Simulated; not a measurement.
Reaction (redistribution): `C[NH][AlH][O][SiH3]` + `C[N](C)[Zn][Cl]` → `C[NH][AlH][Cl]` + `C[N](C)[Zn][O][SiH3]`

Calculated with an electronic-structure code (gas phase, PBE0-D4/def2-TZVP geometries, no zero-point term in ΔE). CBS: MP2 limit from def2 TZ/QZ plus the TZ coupled-cluster correction, frozen cores. Functionals use def2-TZVPP. Scalar relativity is left out up to krypton. Each species was taken in one conformer, which may not be the lowest.

```csv
level,ΔE (kJ/mol)
PBE,59.7
MP2/def2-TZVPP,60.2
CCSD(T)/def2-TZVPP,62.9
HF/def2-QZVPP,82.6
MP2/def2-QZVPP,62.4
SCS-MP2/def2-QZVPP,64.0
HF/CBS(def2),82.8
CCSD/CBS(def2),68.8
```

What does CCSD(T)/CBS give? (Estimate.)

The calculation gave: +66.0 kJ/mol. The listed levels differ from it by -6.3, -5.8, -3.1, 16.6, -3.6, -2.0, 16.8, 2.8 kJ/mol.

Largest T1 diagnostic among the species: 0.015.

In def2-TZVPP, CCSD(T) changes the Hartree–Fock value by −18.7 kJ/mol (the triples alone add −2.8 kJ/mol) and MP2 by −21.3 kJ/mol. From PBE to PBE0 (25 % exact exchange), in def2-TZVPP and without D4, ΔE moves by +5.6 kJ/mol.

Wall-clock times of runs on species here: CCSD(T)/def2-TZVPP single point (2 runs), 2.3 to 4.2 min each. They ran on 2 to 4 threads of Arm Neoverse V1 (where recorded). Some shared hosts; development build.
